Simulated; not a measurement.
Exchange energies: the exact (Fock) value of the Kohn-Sham orbitals and density-functional approximations, in hartree. Species: Cn [Rn] 5f14 6d10 7s2; Pd [Kr] 4d10. Method: non-relativistic Kohn-Sham, PBE, spin-polarised, spherical densities, point nucleus; computed with a radial shooting solver on a logarithmic mesh with Libxc functionals. Every spin shell is full or empty, so the densities are truly spherical. Functionals are evaluated on that one density, not self-consistently.

functional        Cn        Pd
exact       -595.266  -138.957
LDA          -575.72   -132.07
PBE          -593.17   -138.45
PBEsol       -585.79   -135.81
revPBE       -593.54   -138.66
RPBE         -593.69   -138.74
PW86         -592.17   -138.84
B86b         -594.94   -139.06
EV93         -591.60   -138.71
revTPSS      -589.92   -137.79
SCAN         -594.91   -139.28
Tao-Mo       -590.25   -137.95
MVS          -595.29   -139.11

Run times: of two timed runs behind this, the shorter needed 0.2 s of wall time and the longer 0.34 s, on one thread (processor not recorded).
